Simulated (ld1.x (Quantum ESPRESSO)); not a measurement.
**Pseudopotential generation for Hf (Z = 72): ultrasoft, PBE, scalar-relativistic.**

ld1.x (Quantum ESPRESSO) 7.5 input, shortened:

```
&input
   title='Hf', zed=72., rel=1, dft='PBE', iswitch=3,
   config='[Xe] 4f14 5d2 6s1 6p0'
 /
 &inputp
   pseudotype=3, tm=.true., lloc=-1, rcloc=2.15,
   nlcc=.false.,
   which_augfun='PSQ', rmatch_augfun=1.60
 /
6
5S  1  0   2.00   0.00  1.65  2.15  0.0
6S  2  0   1.00   0.00  1.65  2.15  0.0
5P  2  1   6.00   0.00  1.90  2.15  0.0
6P  3  1   0.00   0.00  1.90  2.15  0.0
5D  3  2   2.00   0.00  2.45  2.60  0.0
5D  3  2   0.00   1.70  2.45  2.60  0.0
 &test
   configts(1)='5s2 5p6 5d2 6s1 6p0'
 /
```

**Question.** Does this generation succeed?

**Answer.** No. ld1.x (Quantum ESPRESSO) 7.5 stopped with "chargeps: negative rho": the spherical valence density built from the smooth waves and the augmentation charge turned negative at some radius.

Cost: the calculation behind this lasted 0.17 s of wall time on one thread (processor not recorded).
